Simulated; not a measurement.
Reactions of `O[Si](F)(Cl)O[SiH3]`.

Gas-phase electronic energies from the program, PBE0-D4/def2-TZVP geometries. CCSD(T)/CBS is the MP2 limit (def2-TZVPP, def2-QZVPP) plus CCSD(T) − MP2 in def2-TZVPP, frozen cores. This one scheme is used for every species. For Br, Ge outer-core shells are correlated without core-valence functions, which leaves a few kJ/mol of doubt a bond. Scalar relativity is left out up to krypton. Each species was taken in one conformer, which may not be the lowest.

```csv
reaction,HF/CBS(def2) (kJ/mol)
`O[Si](F)(Cl)O[SiH3]` + `BN(C)[SiH3]` → `CN([SiH3])B[SiH3]` + `O[Si](O)(F)Cl`,161
`O[Si](F)(Cl)O[SiH3]` + `C#CO` → `C#CO[SiH3]` + `O[Si](O)(F)Cl`,18
`O[Si](F)(Cl)O[SiH3]` + `[OH][Ge][OH]` → `[OH][Ge][O][SiH3]` + `O[Si](O)(F)Cl`,-2
`O[Si](F)(Cl)O[SiH3]` + `BNCC` → `BN([SiH3])CC` + `O[Si](O)(F)Cl`,91
`O[Si](F)(Cl)O[SiH3]` + `N[SiH](F)Br` → `F[SiH](Br)N[SiH3]` + `O[Si](O)(F)Cl`,64
```

Task: Give the CCSD(T)/CBS values in the same order. (Best estimate.)

Result: the program gave: 124, 13, -4, 69, 49 kJ/mol.

Largest T1 diagnostic: 0.015, for `[OH][Ge][OH]`.

Wall times of runs on species here: PBE0-D4/def2-TZVP vibrational analysis (8 runs), 10 s to 7.2 min each. They ran on 2 to 4 threads of various AMD EPYC and Arm Neoverse processors (where recorded). Some shared hosts; development build.
